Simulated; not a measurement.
Values are calculated unless marked as measured or tabulated.
Kinetic energies: the exact non-interacting value of the Kohn-Sham orbitals and orbital-free approximations, as 100 (|E| - |E exact|)/|E exact|, negative where the magnitude is too small. Species: In2+ [Kr] 4d10 5s1; S12+ [He] 2s2; Br12+ [Ar] 3d5; Sn9+ [Kr] 4d5. Level of theory: non-relativistic Kohn-Sham, exchange-only PBE, spin-polarised, spherical densities, point nucleus (a radial shooting solver on a logarithmic mesh with Libxc functionals). Every spin shell is full or empty, so the densities are truly spherical. Functionals are evaluated on that one density, not self-consistently.

functional          In2+     S12+    Br12+     Sn9+
exact (hartree)  5738.68  295.563  2510.40  5997.73
Thomas-Fermi       -5.32   -11.02    -6.13    -5.31
von Weizsacker    -58.16   -12.55   -51.50   -58.19
TF + vW           +36.52   +76.43   +42.37   +36.50
TF + vW/9          -0.67    -1.31    -0.74    -0.67
TF + vW/5          +3.05    +6.47    +3.57    +3.05
LC94               +0.08    -1.25    0.00    +0.08
APBEK              +0.13    -1.22    +0.08    +0.13
revAPBEK           +0.31    -0.47    +0.31    +0.31
Perdew 92          -0.66    -1.29    -0.73    -0.66
Thakkar            -0.56    -1.08    -0.48    -0.56
Pearson            -0.92    -5.25    -1.20    -0.92
LKT               +19.35   +48.82   +23.11   +19.35
Ernzerhof          -0.39    +0.61    -0.32    -0.38

Run times: 4 timed runs behind this took 0.11 to 0.3 s of wall time each, on one thread (processor not recorded).
